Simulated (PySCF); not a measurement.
Isomers of C6H13NOSi2.

All values: PBE0/pcSseg-1 (PySCF) at GFN2-xTB geometries, gas phase, one conformer each.

Question: Rank by the lowest IAO charge on any atom, highest value first.
A. `[SiH3:1][CH2:2][SiH2:3][CH2:4][CH2:5][c:6]1[n:7][cH:8][cH:9][o:10]1` with Si1–C2–Si3–C4 -174°, C2–Si3–C4–C5 -64°, Si3–C4–C5–C6 67°, C4–C5–C6–N7 -126°
B. `[CH3:1][CH2:2][SiH2:3][C:4]#[C:5][SiH2:6][NH:7][C:8]([CH3:9])=[O:10]` with C1–C2–Si3–C4 -58°, C5–Si6–N7–C8 180°, Si6–N7–C8–C9 180°
C. `[CH3:1][C:2](=[O:3])[NH:4][C:5]1=[C:6]([CH2:7][SiH3:8])[CH2:9][SiH2:10]1` with C1–C2–N4–C5 180°, C2–N4–C5–C6 179°, C5–C6–C7–Si8 92°
D. `[CH3:1][N:2]([CH3:3])[C:4](=[O:5])[C@H:6]1[CH:7]=[CH:8][SiH2:9][SiH2:10]1` with C1–N2–C4–O5 179°, N2–C4–C6–C7 98°, C4–C6–C7–C8 82°, C7–C8–Si9–Si10 13°, C8–Si9–Si10–C6 -21°, C4–C6–Si10–Si9 -84°
E. `[CH3:1][CH2:2][c:3]1[cH:4][cH:5][o:6][c:7]1[N:8]([SiH3:9])[SiH3:10]` with C1–C2–C3–C4 96°
F. `[CH3:1][CH2:2][O:3][C:4]1=[CH:5][Si@H:6]([NH:7][SiH3:8])[CH:9]=[CH:10]1` with C1–C2–O3–C4 -179°, C2–O3–C4–C5 0°, C5–Si6–N7–Si8 173°

Answer: D (-0.527 e), C (-0.546 e), B (-0.614 e), E (-0.732 e), A (-0.824 e), F (-0.929 e).

Question: Rank by HOMO–LUMO gap, lowest first.
A. `[CH3:1][N:2]([CH3:3])[C:4](=[O:5])[C@H:6]1[CH:7]=[CH:8][SiH2:9][SiH2:10]1` with C1–N2–C4–O5 179°, N2–C4–C6–C7 98°, C4–C6–C7–C8 82°, C7–C8–Si9–Si10 13°, C8–Si9–Si10–C6 -21°, C4–C6–Si10–Si9 -84°
B. `[N:1]#[C:2][CH2:3][C@@H:4]1[CH2:5][SiH2:6][SiH2:7][CH2:8][CH2:9][O:10]1` with C2–C3–C4–C5 -63°, C3–C4–C5–Si6 -158°, C4–C5–Si6–Si7 -33°, C5–Si6–Si7–C8 72°, Si6–Si7–C8–C9 -51°
C. `[CH3:1][C:2](=[O:3])[NH:4][C:5]1=[C:6]([CH2:7][SiH3:8])[CH2:9][SiH2:10]1` with C1–C2–N4–C5 180°, C2–N4–C5–C6 179°, C5–C6–C7–Si8 92°
D. `[CH3:1][CH2:2][O:3][C:4]1=[CH:5][Si@H:6]([NH:7][SiH3:8])[CH:9]=[CH:10]1` with C1–C2–O3–C4 -179°, C2–O3–C4–C5 0°, C5–Si6–N7–Si8 173°
E. `[CH3:1][CH2:2][c:3]1[cH:4][cH:5][o:6][c:7]1[N:8]([SiH3:9])[SiH3:10]` with C1–C2–C3–C4 96°
F. `[SiH3:1][CH2:2][SiH2:3][CH2:4][CH2:5][c:6]1[n:7][cH:8][cH:9][o:10]1` with Si1–C2–Si3–C4 -174°, C2–Si3–C4–C5 -64°, Si3–C4–C5–C6 67°, C4–C5–C6–N7 -126°

Answer: D (5.05 eV), E (5.76 eV), C (5.91 eV), A (6.68 eV), F (6.96 eV), B (8.01 eV).

Question: Rank by the lowest Hirshfeld charge on any atom, highest value first.
A. `[CH3:1][CH2:2][O:3][C:4]1=[CH:5][Si@H:6]([NH:7][SiH3:8])[CH:9]=[CH:10]1` with C1–C2–O3–C4 -179°, C2–O3–C4–C5 0°, C5–Si6–N7–Si8 173°
B. `[CH3:1][CH2:2][c:3]1[cH:4][cH:5][o:6][c:7]1[N:8]([SiH3:9])[SiH3:10]` with C1–C2–C3–C4 96°
C. `[N:1]#[C:2][CH2:3][C@@H:4]1[CH2:5][SiH2:6][SiH2:7][CH2:8][CH2:9][O:10]1` with C2–C3–C4–C5 -63°, C3–C4–C5–Si6 -158°, C4–C5–Si6–Si7 -33°, C5–Si6–Si7–C8 72°, Si6–Si7–C8–C9 -51°
D. `[CH3:1][CH2:2][SiH2:3][C:4]#[C:5][SiH2:6][NH:7][C:8]([CH3:9])=[O:10]` with C1–C2–Si3–C4 -58°, C5–Si6–N7–C8 180°, Si6–N7–C8–C9 180°

Answer: C (-0.230 e), B (-0.246 e), D (-0.270 e), A (-0.328 e).

All values together:

| SMILES | μ (D) | HOMO (eV) | LUMO (eV) | lowest IAO charge (e) | highest IAO charge (e) | lowest Hirshfeld charge (e) | highest Hirshfeld charge (e) |
| --- | --- | --- | --- | --- | --- | --- | --- |
| [SiH3]C[SiH2]CCc1ncco1 | 1.91 | -7.10 | -0.14 | -0.824 (C) | +0.754 (Si) | -0.252 (C) | +0.336 (Si) |
| CCc1ccoc1N([SiH3])[SiH3] | 0.56 | -5.59 | 0.18 | -0.732 (N) | +0.749 (Si) | -0.246 (N) | +0.359 (Si) |
| N#CC[C@@H]1C[SiH2][SiH2]CCO1 | 3.80 | -7.99 | 0.02 | -0.536 (C) | +0.465 (Si) | -0.230 (N) | +0.237 (Si) |
| CC(=O)NC1=C(C[SiH3])C[SiH2]1 | 3.79 | -6.12 | -0.21 | -0.546 (C) | +0.784 (Si) | -0.241 (O) | +0.317 (Si) |
| CCOC1=C[Si@H](N[SiH3])C=C1 | 1.68 | -6.30 | -1.25 | -0.929 (N) | +1.027 (Si) | -0.328 (N) | +0.379 (Si) |
| CC[SiH2]C#C[SiH2]NC(C)=O | 3.25 | -7.63 | -0.60 | -0.614 (N) | +0.913 (Si) | -0.270 (O) | +0.391 (Si) |
| CN(C)C(=O)[C@H]1C=C[SiH2][SiH2]1 | 4.30 | -7.15 | -0.47 | -0.527 (O) | +0.471 (Si) | -0.247 (O) | +0.232 (Si) |

Conformers: `[SiH3:1][CH2:2][SiH2:3][CH2:4][CH2:5][c:6]1[n:7][cH:8][cH:9][o:10]1` with Si1–C2–Si3–C4 -174°, C2–Si3–C4–C5 -64°, Si3–C4–C5–C6 67°, C4–C5–C6–N7 -126°; `[CH3:1][CH2:2][c:3]1[cH:4][cH:5][o:6][c:7]1[N:8]([SiH3:9])[SiH3:10]` with C1–C2–C3–C4 96°; `[N:1]#[C:2][CH2:3][C@@H:4]1[CH2:5][SiH2:6][SiH2:7][CH2:8][CH2:9][O:10]1` with C2–C3–C4–C5 -63°, C3–C4–C5–Si6 -158°, C4–C5–Si6–Si7 -33°, C5–Si6–Si7–C8 72°, Si6–Si7–C8–C9 -51°; `[CH3:1][C:2](=[O:3])[NH:4][C:5]1=[C:6]([CH2:7][SiH3:8])[CH2:9][SiH2:10]1` with C1–C2–N4–C5 180°, C2–N4–C5–C6 179°, C5–C6–C7–Si8 92°; `[CH3:1][CH2:2][O:3][C:4]1=[CH:5][Si@H:6]([NH:7][SiH3:8])[CH:9]=[CH:10]1` with C1–C2–O3–C4 -179°, C2–O3–C4–C5 0°, C5–Si6–N7–Si8 173°; `[CH3:1][CH2:2][SiH2:3][C:4]#[C:5][SiH2:6][NH:7][C:8]([CH3:9])=[O:10]` with C1–C2–Si3–C4 -58°, C5–Si6–N7–C8 180°, Si6–N7–C8–C9 180°; `[CH3:1][N:2]([CH3:3])[C:4](=[O:5])[C@H:6]1[CH:7]=[CH:8][SiH2:9][SiH2:10]1` with C1–N2–C4–O5 179°, N2–C4–C6–C7 98°, C4–C6–C7–C8 82°, C7–C8–Si9–Si10 13°, C8–Si9–Si10–C6 -21°, C4–C6–Si10–Si9 -84°.

Timing: 7 timed runs behind this (PBE0/pcSseg-1 NMR shielding; inputs of 23 atoms) took 36 s to 3.8 min of wall time each (median 2.2 min), on one thread of various AMD EPYC, Arm Neoverse and Intel Xeon processors. The hosts were shared, so the times are rough.
